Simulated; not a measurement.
Reactions of BBrFH3OSi, SMILES `OB(F)[SiH2]Br`.

Isolated molecules relaxed with PBE0-D4/def2-TZVP; ΔE leaves out vibrations. CCSD(T)/CBS is the MP2 limit (def2-TZVPP, def2-QZVPP) plus CCSD(T) − MP2 in def2-TZVPP, frozen cores. This one scheme is used for every species. For Br outer-core shells are correlated without core-valence functions, which leaves a few kJ/mol of doubt a bond. Scalar relativity is left out up to krypton. One conformer a species, not always the lowest.

Problem. Order these by ΔE at CCSD(T)/CBS, lowest first. (Best estimate.)
A. `OB(F)[SiH2]Br` + `C=[N][AlH][NH2]` → `C=[N][AlH][SiH2]Br` + `NB(O)F`
B. `OB(F)[SiH2]Br` + `OC(F)[SiH3]` → `O[SiH2]B(O)F` + `FC([SiH3])Br`
C. `OB(F)[SiH2]Br` + `O[SiH3]` → `O[SiH2][SiH2]Br` + `OBF`
D. `OB(F)[SiH2]Br` + `CC1=CO1` → `OB(F)C1=CO1` + `C[SiH2]Br`
E. `OB(F)[SiH2]Br` + `BOC` → `BO[SiH2]Br` + `CB(O)F`

Solution. E (-210.3 kJ/mol), D (-85.9 kJ/mol), A (-33.0 kJ/mol), C (-17.1 kJ/mol), B (+11.6 kJ/mol).

Largest T1 diagnostic: 0.029, for `CC1=CO1`, so its coupled-cluster energy is less sure.

Wall-clock times of runs on species here: PBE0-D4/def2-TZVP vibrational analysis (15 runs), 22 s to 3.6 min each. They ran on 2 to 4 threads of Arm Neoverse V1 or Arm Neoverse V2 (where recorded). Some shared hosts; development build.
